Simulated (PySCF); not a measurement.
**PySCF run on Rn³⁺**

The script input.py:

```python
from pyscf import gto, scf, mp

mol = gto.M(
    atom='Rn 0 0 0',
    basis='sbkjc',
    ecp={'Rn': 'sbkjc'},
    charge=3,
    spin=3,
    verbose=3,
)
mf = scf.UHF(mol)
mf.kernel()
mp.MP2(mf).kernel()
mf.dip_moment()
print('orbital energies (hartree):', [e[max(0, n-3):n+3].round(4) for e, n in zip(mf.mo_energy, mol.nelec)])
```

```bash
$ OMP_NUM_THREADS=1 python input.py
```

The log (some set-up lines and the per-cycle HOMO/LUMO lines with their warnings removed):

```
converged SCF energy = -12.5873202652935  <S^2> = 3.75  2S+1 = 4
E(UMP2) = -12.5880969559313  E_corr = -0.000776690637752786
E(SCS-UMP2) = -12.5881848974664  E_corr = -0.000864632172902099

WARN: System has nonzero charge 3; the dipole moment is origin-dependent.
Location of origin: [0. 0. 0.]

Dipole moment(X, Y, Z, Debye):  0.00000,  0.00000, -0.00000
orbital energies (hartree): [array([-1.5173, -1.5173, -1.5173, -0.4221, -0.4221, -0.4221]), array([-1.945 , -1.0241, -1.0241, -1.0241])]
```

In short: E(SCF) = -12.587320 Eh, E(MP2) − E(SCF) = -0.00078 Eh, ⟨S²⟩ = 3.750.

Run time: 0.62 s on 1 thread of Arm Neoverse V2 (shared host), peak memory 0.11 GiB.

No search for the lowest solution was made.
